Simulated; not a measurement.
Neutral thorium, 90 electrons, occupied as [Rn] 6d3 7s1 (not the ground configuration). Calculated with a radial shooting solver on a logarithmic mesh with Libxc functionals: scalar-relativistic Kohn-Sham, BLYP, spin-unpolarised, spherical densities, point nucleus.

Normalised radial functions P(r) = r R(r), r in bohr:

r,5s,6s
0.001814,0.1953,0.0880
0.002538,0.2307,0.1039
0.003524,0.2612,0.1177
0.004931,0.2791,0.1257
0.0069,0.2688,0.1210
0.009656,0.2110,0.0949
0.01351,0.0879,0.0394
0.01891,-0.1008,-0.0456
0.02646,-0.3095,-0.1396
0.03702,-0.4222,-0.1899
0.05181,-0.2829,-0.1261
0.0725,0.1479,0.0688
0.1014,0.5647,0.2543
0.1408,0.4127,0.1779
0.1971,-0.3936,-0.1895
0.2758,-0.8450,-0.3622
0.3859,-0.0125,0.0695
0.54,1.2158,0.5394
0.7556,1.3619,0.1844
1.057,0.6503,-0.6661
1.48,0.1409,-0.9731
2.07,0.0122,-0.6041
2.897,0.0003,-0.1901
4.022,0.0000,-0.0304
5.628,0.0000,-0.0019
7.876,0.0000,0.0000
11.02,0.0000,0.0000
15.42,0.0000,0.0000
21.58,0.0000,0.0000

5s: eigenvalue -282.01 eV, 4 radial nodes at r = 0.0160, 0.0656, 0.170, 0.387 bohr, <r> = 0.697 bohr, 90 % of the charge inside 0.984 bohr. 6s: eigenvalue -44.742 eV, 5 radial nodes at r = 0.0160, 0.0654, 0.168, 0.372, 0.814 bohr, <r> = 1.54 bohr, 90 % of the charge inside 2.18 bohr.

The calculation behind this took 0.24 s (wall time) on one thread (processor not recorded).
